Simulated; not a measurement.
Basis-set extrapolation for C₂H₄ClFSSi, SMILES `CC(=S)[SiH](F)Cl` (PBE0-D4/def2-TZVP geometry, frozen core). Multiplicity 1, RHF reference.

```tsv
	def2-TZVPP	def2-QZVPP
HF	-1323.685376	-1323.726821
MP2 correlation	-1.053840	-1.143815
CCSD(T) correlation	-1.152638	not run
```

Energies in hartree. Use E(X) = E(∞) + A·exp(−7.88·√X) for Hartree–Fock and E(X) = E(∞) + B·X^(−2.97) for correlation, with X = 3 and 4, and add CCSD(T) minus MP2 of the smaller set to the MP2 limit.

Problem. What is the CCSD(T) energy at the basis-set limit?

Solution. HF limit: -1323.726821 + (-0.041445) × 0.13774 = -1323.73253. MP2 limit: -1.143815 + (-0.089975) × 0.74074 = -1.21046. Higher-order term: -1.152638 − (-1.053840) = -0.09880. Total: -1325.04179 hartree, 5.55 eV below CCSD(T)/def2-TZVPP.

Wall-clock times of runs on this molecule (10 atoms): PBE0-D4/def2-TZVPP single point, 14 s; PBE0-D4/def2-TZVP vibrational analysis, 8 min. They ran on 4 threads (processor not recorded). The program was a development build.
